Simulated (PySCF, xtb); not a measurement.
C3H9AlS, SMILES C[S][Al]([CH3])[CH3]. One conformer was computed; it need not be the lowest.

Harmonic wavenumbers (cm⁻¹) from GFN2-xTB (xtb) at its own minimum, in rising order: 25, 60, 84, 106, 140, 144, 171, 177, 412, 487, 520, 544, 590, 635, 695, 711, 932, 946, 1289, 1299, 1311, 1438, 1439, 1449, 1455, 1458, 1459, 2916, 2918, 2924, 2933, 2940, 2944, 3001, 3038, 3038.

Q: What does PBE0-D3(BJ)/def2-SVP (PySCF) give at its own minimum? (The exact figures need the calculation; the answer reports its results.)

A: 28, 63, 69, 93, 123, 160, 175, 222, 441, 577, 600, 617, 678, 712, 733, 741, 962, 971, 1208, 1209, 1335, 1419, 1422, 1422, 1423, 1452, 1459, 3043, 3044, 3071, 3135, 3139, 3150, 3160, 3182, 3188. Paired by order, the mean absolute difference is 67 cm⁻¹ and the zero-point energies are 66.7 and 69.2 kcal/mol.
